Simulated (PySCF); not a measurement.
# A small calculation by hand: entropy of an ideal gas

F₄Se, SMILES F[Se-](F)(F)F, charge -1, multiplicity 2.

Geometry: PBE-D3(BJ)/def2-SVPD.

PBE-D3(BJ)/def2-SVPD in PySCF gives the harmonic wavenumbers 119, 158, 169, 254, 256, 319, 434, 483, 524 cm⁻¹ and the rotational temperatures 0.2069, 0.1234, 0.1216 K. The molar mass is 154.96 g/mol, the symmetry number 2, the spin multiplicity 2.

Work out the entropy at 298.15 K and 1 atm in the rigid-rotor, harmonic-oscillator model.


Translation (Sackur–Tetrode at 1 atm): S = R[1.5 ln M + 2.5 ln T − 1.16487] = 171.6 J/(mol K).
Rotation: q = (√π/σ) T^1.5/√(θA θB θC) = 81900, S = R[ln q + 3/2] = 106.5 J/(mol K).
Vibration: with u = 1.4388 ν/T, each mode gives R[u/(e^u − 1) − ln(1 − e^−u)]:
```csv
ν (cm⁻¹),modes,u,S (J/(mol K))
119,1,0.57,13.04
158,1,0.76,10.77
169,1,0.82,10.24
254,1,1.23,7.12
256,1,1.24,7.07
319,1,1.54,5.50
434,1,2.09,3.54
483,1,2.33,2.94
524,1,2.53,2.51
```
These are all the modes. Sum 62.7 J/(mol K).
Spin: R ln 2 = 5.8 J/(mol K).
Total 346.7 J/(mol K); the program's own thermochemistry gives 346.6. Translation makes up 50 % and vibration 18 %. Anharmonicity, hindered rotation and orbital degeneracy are left out.
